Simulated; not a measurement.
Hs4+, 104 electrons, occupied as [Rn] 5f14 6d4.

All-electron calculation, Dirac Kohn-Sham, PBE, spin-unpolarised, spherical densities, point nucleus; open shells fill j = l - 1/2 first. Program: a radial shooting solver on a logarithmic mesh with Libxc functionals.

Energy parts (Ry):
part                        energy
total                  -85923.1896
kinetic                120020.1338
electron-nucleus      -235298.3528
Hartree                 30661.8332
exchange-correlation    -1306.8037

Orbitals (lengths in bohr, moments of r in powers of bohr; <r^-3> diverges for s and p1/2; r(90%) holds 90 % of the orbital's charge):
orbital,occ.,eigenvalue (Ry),r(90%),<r^-3>,small-component weight
1s1/2,2,-12828.37,0.0198,-,1.90e-01
2s1/2,2,-2563.151,0.0692,-,4.63e-02
2p1/2,2,-2480.150,0.0589,-,4.65e-02
2p3/2,4,-1828.433,0.0759,64330,3.59e-02
3s1/2,2,-681.0467,0.169,-,1.62e-02
3p1/2,2,-644.1603,0.161,-,1.61e-02
3p3/2,4,-487.8205,0.193,17170,1.30e-02
3d3/2,4,-434.9232,0.171,3103,1.29e-02
3d5/2,6,-407.1339,0.179,2132,1.22e-02
4s1/2,2,-192.2097,0.350,-,6.23e-03
4p1/2,2,-175.0201,0.349,-,6.11e-03
4p3/2,4,-131.1454,0.407,4943,4.91e-03
4d3/2,4,-105.7152,0.405,867.3,4.68e-03
4d5/2,6,-98.39759,0.420,575.4,4.43e-03
4f5/2,6,-64.94720,0.405,154.5,4.08e-03
4f7/2,8,-62.82885,0.412,140.9,3.97e-03
5s1/2,2,-49.93731,0.686,-,2.29e-03
5p1/2,2,-42.56670,0.706,-,2.18e-03
5p3/2,4,-30.41161,0.826,1360,1.69e-03
5d3/2,4,-20.05148,0.899,211.9,1.46e-03
5d5/2,6,-18.30638,0.938,137.5,1.36e-03
6s1/2,2,-10.76368,1.44,-,6.31e-04
6p1/2,2,-8.30615,1.58,-,5.36e-04
5f5/2,6,-6.36270,1.21,25.09,9.13e-04
5f7/2,8,-6.03208,1.24,22.37,8.74e-04
6p3/2,4,-6.01700,1.91,240.1,3.66e-04
6d3/2,4,-3.31612,2.53,23.90,2.14e-04
6d5/2,0,-3.12414,2.65,14.99,1.93e-04

The highest occupied level is 6d3/2 at -45.118 eV. Summed over all electrons, <r^2> = 47.37 bohr^2, which gives a Langevin (diamagnetic) susceptibility term of -37.5 x 10^-6 cm^3/mol. For comparison, the ionisation energy in NIST's Atomic Spectra Database is 51.2 eV (semi-empirical). In exact Kohn-Sham theory the highest level is minus the ionisation energy, but local and semilocal functionals leave it too shallow, through self-interaction and a potential that decays too fast; potentials with the right tail come closer. The density falls to 0.001 e/bohr^3 at r = 3.38 bohr.

Beside tabulated values, note that spin-unpolarised runs miss the spin-polarisation part of the exchange energy of open shells.

Cost: the run behind this took 0.22 s of wall time on one thread (processor not recorded).
